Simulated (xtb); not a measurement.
Input for xtb:
```
$ xtb mol.xyz --gfn 2 --uhf 2 --alpb cs2 --json

# file mol.xyz
5

F      1.53530000    -0.16180000     0.26350000
Si     0.00000000    -0.00000000     0.00000000
F     -0.31020000     1.48660000    -0.38270000
F     -0.79490000    -0.38270000     1.29400000
F     -0.43020000    -0.94220000    -1.17480000
```

The input sets two unpaired electrons: this is triplet SiF4, an excited state (the ground state is a singlet), at a fixed geometry.

Estimate the dipole moment that GFN2-xTB with ALPB(cs2) run with xtb 6.7.1 returns for this input.

0.00 D. Fractional occupations spread the unpaired electrons evenly over near-degenerate orbitals, which keeps the charge distribution symmetric.

What total energy does GFN2-xTB with ALPB(cs2) give?

-20.4651 Eh

What partial charges in atom order does GFN2-xTB with ALPB(cs2) give?

F1 -0.11, Si2 0.44, F3 -0.11, F4 -0.11, F5 -0.11
